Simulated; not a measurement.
Basis-set extrapolation for C2H6B2O2, SMILES `BC1BOCO1` (PBE0-D4/def2-TZVP geometry, frozen core). Multiplicity 1, RHF reference.

```tsv
	def2-TZVPP	def2-QZVPP
HF	-278.444230	-278.457215
MP2 correlation	-0.988199	-1.059507
CCSD(T) correlation	-1.068759	not run
```

Energies in hartree. Use E(X) = E(∞) + A·exp(−7.88·√X) for Hartree–Fock and E(X) = E(∞) + B·X^(−2.97) for correlation, with X = 3 and 4, and add CCSD(T) minus MP2 of the smaller set to the MP2 limit.

Problem. What is the CCSD(T) energy at the basis-set limit?

Solution. HF limit: -278.457215 + (-0.012985) × 0.13774 = -278.45900. MP2 limit: -1.059507 + (-0.071308) × 0.74074 = -1.11233. Higher-order term: -1.068759 − (-0.988199) = -0.08056. Total: -279.65189 hartree, 364.7 kJ/mol below CCSD(T)/def2-TZVPP.

Wall times of runs on this molecule (12 atoms): PBE0-D4/def2-TZVPP single point, 3.1 s; CCSD(T)/def2-TZVPP single point, 4.2 min. They ran on 4 threads of Arm Neoverse V1. The hosts were shared, so the times are rough. The program was a development build.
